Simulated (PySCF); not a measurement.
Cost against size for one kind of job: GIAO PBE0/pcSseg-1 NMR shielding, non-relativistic, gas phase in PySCF 2.14.0, density-fitted response routines; work: shieldings, charges and field gradients. Hardware: one thread of an Arm Neoverse V2, shared host. Other jobs ran on the host; a repeat could differ by tens of per cent or more.

```csv
species (SMILES),atoms,electrons,basis functions,SCF cycles,wall time
CCB(F)CCF,16,56,164,12,16 s
C/N=[CH]\[GeH2][NH][SiH3],16,82,183,12,26 s
C=C/C=C\CC(F)(F)F,16,70,188,14,23 s
C=C/C(=C/C)C(Cl)Cl,16,78,190,14,29 s
C[C@H](O)CCSCF,19,74,198,13,?
C[C@H](S)CCOCF,19,74,198,14,25 s
CN(C)/C=P/CCC#N,20,76,215,16,36 s
COCCOC(=O)[C@H](C)O,22,80,230,14,?
```

Question: Estimate the withheld figures.

Answer: `C[C@H](O)CCSCF`: 25 s; `COCCOC(=O)[C@H](C)O`: 44 s.

Question: Which species took longest, and how many times the shortest run?

Answer: `COCCOC(=O)[C@H](C)O`, at 44 s: about 2.8 times the shortest (16 s).
